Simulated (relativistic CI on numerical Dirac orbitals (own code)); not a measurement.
## At40+: computed level list

Calculated at this level of theory: Dirac-Coulomb-Breit CI, orbitals from a KLI potential per configuration, model QED, unscaled Slater integrals (own radial code, finite nucleus).

Configurations in the expansion (outside the closed core [Ar] 3d10): 4s²4p⁶4d⁹, 4s²4p⁶4d⁸4f, 4s²4p⁵4d¹⁰, 4s4p⁶4d¹⁰, 4s²4p⁵4d⁹4f, 4s4p⁶4d⁹4f, 4s²4p⁶4d⁸5s, 4s²4p⁶4d⁷4f5s, 4s²4p⁶4d⁸5p, 4s²4p⁶4d⁸5d, 4s²4p⁵4d⁹5s. Double excitations out of closed p, d and f shells are left out; levels of such configurations are missing from the list, as are those of other unlisted configurations, and high levels can miss mixing partners.

The lowest level is 4s²4p⁶4d⁹ ²D5/2, with 100 % of that term; Hund's rules for 4s²4p⁶4d⁹ give ²D with J = 5/2, in agreement.

| No. | Configuration | Term | J | E (eV) | % | Landé g | jj configuration (%) |
| --- | --- | --- | --- | --- | --- | --- | --- |
| 1 | 4s²4p⁶4d⁹ | ²D | 5/2 | 0.000 | 100 | 1.195 | 4d5/2^5 (100) |
| 2 | 4s²4p⁶4d⁹ | ²D | 3/2 | 35.863 | 100 | 0.793 | 4d3/2^3 4d5/2^6 (100) |
| 3 | 4s²4p⁵4d¹⁰ | ²P° | 3/2 | 243.241 | 39 | 1.428 | 4d5/2^4 4f5/2 (54) |
| 4 | 4d⁸(3F)4f | ⁴F° | 5/2 | 244.681 | 29 | 1.137 | 4d5/2^4 4f5/2 (99) |
| 5 | 4d⁸(3F)4f | ⁴F° | 7/2 | 246.524 | 46 | 1.183 | 4d5/2^4 4f5/2 (89) |
| 6 | 4s²4p⁵4d¹⁰ | ²P° | 3/2 | 249.915 | 32 | 1.270 | 4d5/2^4 4f5/2 (41) |
| 7 | 4d⁸(3F)4f | ²I° | 13/2 | 250.007 | 42 | 1.072 | 4d5/2^4 4f5/2 (99) |
| 8 | 4d⁸(1D)4f | ²F° | 5/2 | 250.489 | 37 | 1.127 | 4d5/2^4 4f5/2 (88) |
| 9 | 4d⁸(3F)4f | ⁴G° | 9/2 | 250.566 | 36 | 1.147 | 4d5/2^4 4f5/2 (89) |
| 10 | 4d⁸(3F)4f | ⁴H° | 11/2 | 252.451 | 41 | 1.111 | 4d5/2^4 4f5/2 (93) |
| 11 | 4d⁸(1D)4f | ²G° | 7/2 | 254.600 | 30 | 1.116 | 4d5/2^4 4f5/2 (85) |
| 12 | 4d⁸(1D)4f | ²D° | 3/2 | 255.474 | 48 | 0.941 | 4d5/2^4 4f5/2 (91) |
| 13 | 4d⁸(3F)4f | ⁴I° | 15/2 | 256.991 | 85 | 1.175 | 4d5/2^4 4f7/2 (100) |
| 14 | 4d⁸(1G)4f | ²P° | 1/2 | 257.134 | 46 | 1.259 | 4d5/2^4 4f7/2 (99) |
| 15 | 4d⁸(3P)4f | ²G° | 9/2 | 257.652 | 32 | 1.080 | 4d5/2^4 4f7/2 (52) |
| 16 | 4d⁸(3F)4f | ²G° | 9/2 | 258.524 | 42 | 1.080 | 4d5/2^4 4f5/2 (58) |
| 17 | 4d⁸(1D)4f | ²P° | 1/2 | 259.142 | 51 | 0.445 | 4d5/2^4 4f5/2 (99) |
| 18 | 4d⁸(3F)4f | ⁴H° | 13/2 | 259.550 | 70 | 1.177 | 4d5/2^4 4f7/2 (98) |
| 19 | 4d⁸(3F)4f | ²F° | 7/2 | 262.005 | 45 | 1.101 | 4d5/2^4 4f7/2 (86) |
| 20 | 4d⁸(1D)4f | ²H° | 11/2 | 262.682 | 45 | 1.150 | 4d5/2^4 4f7/2 (93) |
| 21 | 4d⁸(1S)4f | ²F° | 5/2 | 265.276 | 37 | 1.034 | 4d5/2^4 4f5/2 (57) |
| 22 | 4d⁸(1D)4f | ²G° | 9/2 | 267.099 | 43 | 1.140 | 4d5/2^4 4f7/2 (94) |
| 23 | 4d⁸(1G)4f | ²D° | 3/2 | 269.498 | 21 | 1.332 | 4d5/2^4 4f7/2 (50) |
| 24 | 4d⁸(3F)4f | ⁴G° | 11/2 | 269.770 | 48 | 1.155 | 4d5/2^4 4f7/2 (98) |
| 25 | 4d⁸(1S)4f | ²F° | 5/2 | 270.907 | 33 | 1.000 | 4d5/2^4 4f7/2 (55) |
| 26 | 4d⁸(1D)4f | ²P° | 3/2 | 271.539 | 37 | 1.188 | 4d5/2^4 4f7/2 (94) |
| 27 | 4d⁸(3F)4f | ⁴G° | 7/2 | 272.414 | 35 | 1.058 | 4d5/2^4 4f7/2 (52) |
| 28 | 4d⁸(3F)4f | ⁴F° | 5/2 | 273.678 | 27 | 1.095 | 4d5/2^4 4f7/2 (56) |
| 29 | 4d⁸(1S)4f | ²F° | 7/2 | 278.080 | 44 | 1.154 | 4d5/2^4 4f7/2 (96) |
| 30 | 4d⁸(3P)4f | ⁴F° | 3/2 | 278.187 | 78 | 0.519 | 4d3/2^3 4d5/2^5 4f5/2 (95) |
| 31 | 4d⁸(3F)4f | ⁴D° | 1/2 | 281.451 | 47 | 1.118 | 4d3/2^3 4d5/2^5 4f5/2 (95) |
| 32 | 4d⁸(3P)4f | ⁴F° | 5/2 | 282.042 | 38 | 0.906 | 4d3/2^3 4d5/2^5 4f5/2 (89) |
| 33 | 4d⁸(3F)4f | ⁴D° | 3/2 | 284.323 | 40 | 1.096 | 4d3/2^3 4d5/2^5 4f5/2 (92) |
| 34 | 4d⁸(3F)4f | ⁴I° | 11/2 | 284.457 | 61 | 0.972 | 4d3/2^3 4d5/2^5 4f5/2 (97) |
| 35 | 4d⁸(3F)4f | ⁴H° | 9/2 | 285.035 | 44 | 1.023 | 4d3/2^3 4d5/2^5 4f5/2 (94) |
| 36 | 4d⁸(3F)4f | ⁴H° | 7/2 | 285.805 | 32 | 0.935 | 4d3/2^3 4d5/2^5 4f5/2 (93) |
| 37 | 4d⁸(1G)4f | ²K° | 13/2 | 287.275 | 79 | 0.961 | 4d3/2^3 4d5/2^5 4f5/2 (97) |
| 38 | 4d⁸(3P)4f | ²G° | 9/2 | 289.280 | 35 | 1.009 | 4d3/2^3 4d5/2^5 4f5/2 (88) |
| 39 | 4d⁸(1G)4f | ²D° | 5/2 | 289.370 | 43 | 1.075 | 4d3/2^3 4d5/2^5 4f5/2 (90) |
| 40 | 4d⁸(3P)4f | ⁴D° | 1/2 | 289.832 | 53 | 1.104 | 4d3/2^3 4d5/2^5 4f5/2 (59) |
| 41 | 4d⁸(3F)4f | ⁴G° | 9/2 | 291.253 | 40 | 1.182 | 4d3/2^3 4d5/2^5 4f7/2 (87) |
| 42 | 4d⁸(1G)4f | ²F° | 7/2 | 291.573 | 46 | 1.101 | 4d3/2^3 4d5/2^5 4f5/2 (73) |
| 43 | 4d⁸(3F)4f | ²S° | 1/2 | 292.997 | 38 | 1.203 | 4d3/2^3 4d5/2^5 4f7/2 (68) |
| 44 | 4d⁸(3F)4f | ⁴I° | 13/2 | 293.153 | 52 | 1.110 | 4d3/2^3 4d5/2^5 4f7/2 (98) |
| 45 | 4d⁸(3F)4f | ²G° | 7/2 | 293.759 | 29 | 1.040 | 4d3/2^3 4d5/2^5 4f7/2 (82) |

Energies count from the lowest computed level; ° marks odd parity. Percentages are summed over parent terms; the parents shown are those of the largest component, closed shells are left out there. Filled j subshells are mostly left out of the jj labels.

The mean weight of the leading LS term, summed over parents, in these 45 levels is 46 %, and that of the leading jj configuration (from the same eigenvectors) 84 %, so jj coupling describes them better and the LS labels are nominal.

At this charge energies of transitions that change n are usually good to better than 1 %, and those within a shell (Δn = 0) to a few per cent.

LS names give the leading component of a level, which can be under half, so a name can repeat, a term be missing and a line seem to break the LS rules.

The run behind this took 0.8 s of wall time on one thread of Arm Neoverse V1. The host was shared, so the time is rough.
